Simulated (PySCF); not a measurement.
Compounds:
1. `CNc1ccc(O)o1`, C5H7NO2
2. propiolic acid, C3H2O2
3. SMILES FC(/C=C(\OC=O)[SiH3])(F)F, C4H5F3O2Si
4. `Cc1n[nH]c(C)p1`, C4H7N2P
5. `InChI=1S/C5H7NO3Si/c1-2-4(5(7)8)9-10-3-6/h2,4H,1,10H2,(H,7,8)/t4-/m0/s1`
6. SMILES Cc1pcnn1C, C4H7N2P

- geometry from GFN2-xTB
- shielding tensors at PBE0/pcSseg-1 (GIAO)
- code: PySCF 2.14
- relativity neglected, a single conformation, fast rotation and ring inversion assumed for equivalent nuclei, gas phase

References, each an isolated molecule treated in the same way: TMS for ¹H, ¹³C. Acid and N–H amide carbonyl carbons lie up to 10 ppm further downfield in solution (hydrogen bonding). Shifts are as computed. Against solution values, carbons near 30 ppm lie about +3 ppm off and those near 130 ppm about +5 ppm. Of 1211 compounds with measured shifts, 218 miss one by over three times the rms of a fit or turn the order of signals round; such compounds aren't used in these exercises. OH and NH positions are gas-phase values without hydrogen bonding to other molecules.

**Question.** Which show a ¹H signal between 4.5 and 6.5 ppm from a carbon-bound hydrogen?

**Answer.** 1 (5.26, 5.05: hydrogen on an aromatic CH); 3 (6.02: hydrogen on a β carbon of an enol-ether or enamine type C=C); 5 (6.18, 6.17, 5.92, 5.31: hydrogen on a terminal =CH2 carbon, hydrogen on an alkene CH, hydrogen on an sp3 CH bonded to O, α to a carbonyl).

**Question.** Which show a ¹³C signal between 60 and 100 ppm?

**Answer.** 1 (86.2, 85.5: aromatic CH); 2 (84.6, 77.9: terminal alkyne carbon, alkyne carbon); 5 (75.9: sp3 CH bonded to O, α to a carbonyl).

**Question.** Which show a ¹H signal between 6.5 and 9 ppm from a carbon-bound hydrogen?

**Answer.** 3 (8.17: hydrogen on an ester carbonyl carbon); 6 (8.51: hydrogen on an aromatic CH next to a ring nitrogen).

**Question.** Which give exactly 3 ¹³C signals?

**Answer.** 2 (δ 157.2, 84.6, 77.9).

Timing: 6 timed runs behind this (PBE0/pcSseg-1 NMR shielding; inputs of 7 to 17 atoms) took 5 s to 2.4 min of wall time each (median 29 s), on one thread of various Arm Neoverse and Intel Xeon processors (where recorded). Some hosts were shared, so the times are rough.
